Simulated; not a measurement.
`[Cl][Zn][Cl]` + `O[SiH3]` → `[SiH3][O][Zn][Cl]` + HCl  (ligand exchange at a Zn–Cl bond)

Gas-phase electronic energies from the program, PBE0-D4/def2-TZVP geometries. CCSD(T)/CBS adds triple-zeta CCSD(T) − MP2 to the extrapolated MP2 energy (def2 sets, frozen cores). This one scheme is used for every species. Functionals use def2-TZVPP. HSE06 is defined as in plane-wave codes. Scalar relativity is left out up to krypton. Each species was taken in one conformer, which may not be the lowest.

```json
{"level": "LDA (SPW92)", "ΔE (kcal/mol)": "17.0", "difference from CCSD(T)/CBS": "-0.1"}
{"level": "r2SCAN-D4", "ΔE (kcal/mol)": "17.6", "difference from CCSD(T)/CBS": "0.5"}
{"level": "HSE06-D4", "ΔE (kcal/mol)": "18.6", "difference from CCSD(T)/CBS": "1.5"}
{"level": "BLYP", "ΔE (kcal/mol)": "16.8", "difference from CCSD(T)/CBS": "-0.3"}
{"level": "PBE0", "ΔE (kcal/mol)": "19.0", "difference from CCSD(T)/CBS": "1.9"}
{"level": "HF/def2-SVP", "ΔE (kcal/mol)": "17.9", "difference from CCSD(T)/CBS": "0.8"}
{"level": "CCSD(T)/def2-SVP", "ΔE (kcal/mol)": "12.3", "difference from CCSD(T)/CBS": "-4.8"}
{"level": "SCS-MP2/def2-TZVPP", "ΔE (kcal/mol)": "15.1", "difference from CCSD(T)/CBS": "-2.0"}
{"level": "CCSD/def2-TZVPP", "ΔE (kcal/mol)": "15.8", "difference from CCSD(T)/CBS": "-1.3"}
{"level": "MP2/def2-QZVPP", "ΔE (kcal/mol)": "16.3", "difference from CCSD(T)/CBS": "-0.8"}
{"level": "CCSD(T)/CBS", "ΔE (kcal/mol)": "17.1", "difference from CCSD(T)/CBS": "0"}
```

Largest T1 diagnostic among the species: 0.015.

At CCSD(T), def2-SVP lies −4.8 kcal/mol from the extrapolated value and def2-TZVPP −1.7 kcal/mol. From r2SCAN to r2SCAN0 (25 % exact exchange), in def2-TZVPP and without D4, ΔE moves by +1.1 kcal/mol.

Wall times of runs on species here (2 to 7 atoms): CCSD(T)/def2-SVP single point (2 runs), 0.1 to 0.4 s each on 2 threads; PBE0-D4/def2-TZVPP single point (4 runs), 0.2 to 3.1 s each on 2 to 4 threads; MP2/def2-QZVPP single point, 4.3 s on 2 threads; PBE0-D4/def2-TZVP vibrational analysis (4 runs), 1.5 to 87 s each on 2 to 4 threads. They ran on Arm Neoverse V1 or Arm Neoverse V2 (where recorded). Some hosts were shared with other jobs. The program was a development build.
